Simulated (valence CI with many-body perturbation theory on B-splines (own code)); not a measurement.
Results of a calculation; reference values are marked as such.
# Ladder of approximations for Bh LXXIV

Method: relativistic CI+MBPT: six valence electrons over a frozen Dirac-Fock core [Ar] 3d10, radial functions for each j: 9 s, 9 p, 8 d, 6 f, 3 g, 1 h, with the one-electron correlation potential Σ1 (screened to all orders), the two-electron term Σ2, the three-electron term Σ3, Breit, model QED; selected single and double excitations, second order for the rest, scaled by the run's own slope (own B-spline code, finite nucleus).

The last digits are not significant, and no measured levels were compared; by estimate large intervals hold to a few tenths of a per cent, small ones and those within an open d or f shell to about a per cent. Among the levels kept, up to 720 cm⁻¹ of a level comes from second order outside the variational space, and about a tenth of that is noise between levels of different J, which matters for small intervals.

Each rung adds one term. CI alone is the Dirac-Coulomb CI over the frozen core; QED comes last and gives the full result, which names the levels. Energies are above (4s^2 4p1/2^2 4p3/2^2) J=2 on the same rung, in Ry.

Levels are named by their leading jj configuration (3d3/2^4 stands for four electrons in 3d with j = 3/2), which in mixed levels can hold well under half, so a name can repeat and another be missing. Letters in brackets count levels of one name in rising energy.

| Level | CI alone | + Σ1 | + Σ2 | + Σ3 | + Breit | Full |
| --- | --- | --- | --- | --- | --- | --- |
| (4s^2 4p1/2^2 4p3/2^2) J=0 | 1.103 | 1.103 | 1.092 | 1.088 | 1.105 | 1.105 |
| (4s^2 4p1/2^2 4p3/2 4d3/2) J=2 | 20.654 | 20.621 | 20.592 | 20.595 | 20.576 | 20.461 |
| (4s^2 4p1/2^2 4p3/2 4d3/2) J=0 | 21.017 | 20.985 | 20.955 | 20.959 | 20.961 | 20.845 |
| (4s^2 4p1/2^2 4p3/2 4d3/2) J=1 | 21.165 | 21.132 | 21.094 | 21.096 | 21.080 | 20.964 |
| (4s^2 4p1/2^2 4p3/2 4d3/2) J=3 | 21.197 | 21.164 | 21.133 | 21.134 | 21.100 | 20.985 |
| (4s^2 4p1/2^2 4p3/2 4d5/2) J=4 | 30.826 | 30.814 | 30.782 | 30.786 | 30.600 | 30.505 |
| (4s^2 4p1/2^2 4p3/2 4d5/2) J=2 | 31.461 | 31.448 | 31.389 | 31.391 | 31.216 | 31.121 |
| (4s^2 4p1/2^2 4p3/2 4d5/2) J=3 | 32.720 | 32.708 | 32.606 | 32.602 | 32.420 | 32.325 |
| (4s^2 4p1/2^2 4p3/2 4d5/2) J=1 | 33.191 | 33.178 | 33.093 | 33.087 | 32.927 | 32.832 |
| (4s^2 4p1/2^2 4d3/2^2) J=2 | 41.725 | 41.659 | 41.600 | 41.605 | 41.566 | 41.334 |
| (4s^2 4p1/2^2 4d3/2^2) J=0 | 42.901 | 42.836 | 42.765 | 42.766 | 42.752 | 42.521 |
| (4s^2 4p1/2^2 4d3/2 4d5/2) J=3 | 52.293 | 52.250 | 52.169 | 52.173 | 51.968 | 51.766 |
| (4s^2 4p1/2^2 4d3/2 4d5/2) J=4 | 52.505 | 52.466 | 52.400 | 52.403 | 52.177 | 51.987 |
| (4s^2 4p1/2^2 4d3/2 4d5/2) J=2 | 52.799 | 52.761 | 52.674 | 52.676 | 52.459 | 52.269 |
| (4s^2 4p1/2 4p3/2^3) J=1 | 52.964 | 53.020 | 53.076 | 53.077 | 52.528 | 52.531 |
| (4s^2 4p1/2^2 4d3/2 4d5/2) J=1 | 53.197 | 53.151 | 53.043 | 53.045 | 52.871 | 52.660 |
| (4s^2 4p1/2 4p3/2^3) J=2 | 53.354 | 53.395 | 53.424 | 53.423 | 52.917 | 52.891 |
| (4s^2 4p1/2^2 4p3/2 4f5/2) J=3 | 54.292 | 54.269 | 54.181 | 54.155 | 53.911 | 53.782 |
| (4s^2 4p1/2^2 4p3/2 4f5/2) J=2 | 54.874 | 54.862 | 54.792 | 54.763 | 54.477 | 54.368 |
| (4s^2 4p1/2^2 4p3/2 4f5/2) J=1 | 54.893 | 54.873 | 54.796 | 54.765 | 54.531 | 54.412 |
| (4s^2 4p1/2^2 4p3/2 4f5/2) J=4 | 55.467 | 55.442 | 55.330 | 55.298 | 55.030 | 54.892 |
| (4s^2 4p1/2^2 4p3/2 4f7/2) J=5 | 57.812 | 57.807 | 57.740 | 57.709 | 57.342 | 57.231 |
| (4s^2 4p1/2^2 4p3/2 4f7/2) J=3 | 57.829 | 57.823 | 57.751 | 57.720 | 57.373 | 57.263 |
| (4s^2 4p1/2^2 4p3/2 4f7/2) J=4 | 57.964 | 57.955 | 57.888 | 57.855 | 57.508 | 57.392 |
| (4s^2 4p1/2^2 4p3/2 4f7/2) J=2 | 58.784 | 58.778 | 58.702 | 58.664 | 58.335 | 58.223 |
| (4s^2 4p1/2^2 4d5/2^2) J=4 | 63.949 | 63.925 | 63.773 | 63.768 | 63.401 | 63.214 |
| (4s^2 4p1/2^2 4d5/2^2) J=2 | 64.204 | 64.179 | 64.033 | 64.030 | 63.686 | 63.497 |
| (4s^2 4p1/2^2 4d5/2^2) J=0 | 65.232 | 65.207 | 65.057 | 65.052 | 64.736 | 64.546 |
| (4s 4p1/2^2 4p3/2^3) J=2 | 68.100 | 68.137 | 68.160 | 68.168 | 67.939 | 67.587 |
| (4s 4p1/2^2 4p3/2^3) J=1 | 69.658 | 69.694 | 69.682 | 69.688 | 69.437 | 69.107 |
| (4s^2 4p1/2 4p3/2^2 4d3/2) J=2 [a] | 73.061 | 73.085 | 73.121 | 73.128 | 72.539 | 72.427 |

(1) How does the ionisation energy move along the ladder, and which term matters most?

Answers

(1) CI alone 5743.8, + Σ1 5745.5, + Σ2 5746.5, + Σ3 5745.7, + Breit 5739.9, + QED 5738.7 eV. The largest step is Breit, -5.8 eV. NIST lists 5740 ± 90 eV (theoretical).

Cost: the calculation behind this took 13 min of wall time on one thread of Intel Xeon at 2.3 GHz. The host was shared, so the time is rough.
